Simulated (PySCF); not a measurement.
31P chemical shifts

[PySCF 2.14.0 with density-fitted response routines: GFN2-xTB geometry; shieldings: GIAO PBE0/pcSseg-1; averaged over atoms made equivalent by symmetry, fast rotation or ring inversion; no relativistic terms; no solvent; one conformer]

Shieldings were converted by a linear fit to measured shifts: 31P: δ = 270.09 − 0.828σ (rms 18.1 ppm, 64 shifts vs H3PO4, solution or neat liquid). Occasional misses reach two or three times the rms, and more in compound classes unlike the fitted ones.

(1) Give the 31P shifts of `N#Cc1cpc(Cl)cp1`, `CO/C=P\n1cccc1`, `CC/C(F)=P\C(C)(C)C`, `CCn1cpcc1C=O`, `COC/P=P/CCP`.

(2) Match the shifts 228.7, 188.3, 121.5, 37.6, 2.7 ppm to `COc1cnc(C)pc1`, `CO/C=P\n1cccc1`, `CP(C)(=O)c1ccoc1`, `CC(=O)[P@@]1(=O)C=CCC1`, `COc1nccpc1C`.

Answers

(1) 
| compound | environment | δ (ppm) |
| --- | --- | --- |
| [N:1]#[C:2][c:3]1[cH:4][p:5][c:6]([Cl:7])[cH:8][p:9]1 | P9: phosphorus bonded to 2 C, in a 6-membered ring | 244.9 |
| [N:1]#[C:2][c:3]1[cH:4][p:5][c:6]([Cl:7])[cH:8][p:9]1 | P5: phosphorus bonded to 2 C, in a 6-membered ring | 213.1 |
| CO/C=P\n1cccc1 | phosphorus bonded to C, N | 121.5 |
| CC/C(F)=P\C(C)(C)C | phosphorus bonded to 2 C | 188.9 |
| CCn1cpcc1C=O | phosphorus bonded to 2 C, in a 5-membered ring | 106.9 |
| [CH3:1][O:2][CH2:3]/[P:4]=[P:5]/[CH2:6][CH2:7][PH2:8] | P5: phosphorus bonded to C, P | 533.2 |
| [CH3:1][O:2][CH2:3]/[P:4]=[P:5]/[CH2:6][CH2:7][PH2:8] | P4: phosphorus bonded to C, P | 462.9 |
| [CH3:1][O:2][CH2:3]/[P:4]=[P:5]/[CH2:6][CH2:7][PH2:8] | P8: phosphorus bonded to C, 2 H | -151.5 |

(2) 228.7: COc1nccpc1C (phosphorus bonded to 2 C, in a 6-membered ring); 188.3: COc1cnc(C)pc1 (phosphorus bonded to 2 C, in a 6-membered ring); 121.5: CO/C=P\n1cccc1 (phosphorus bonded to C, N); 37.6: CC(=O)[P@@]1(=O)C=CCC1 (phosphorus bonded to 3 C, O, in a 5-membered ring); 2.7: CP(C)(=O)c1ccoc1 (phosphorus bonded to 3 C, O).

Cost: 10 timed runs behind this (PBE0/pcSseg-1 NMR shielding; inputs of 11 to 23 atoms) needed 31 s to 2.1 min of wall time each (median 67 s), on one thread of various Arm Neoverse and Intel Xeon processors (where recorded). Some hosts were shared with other jobs.
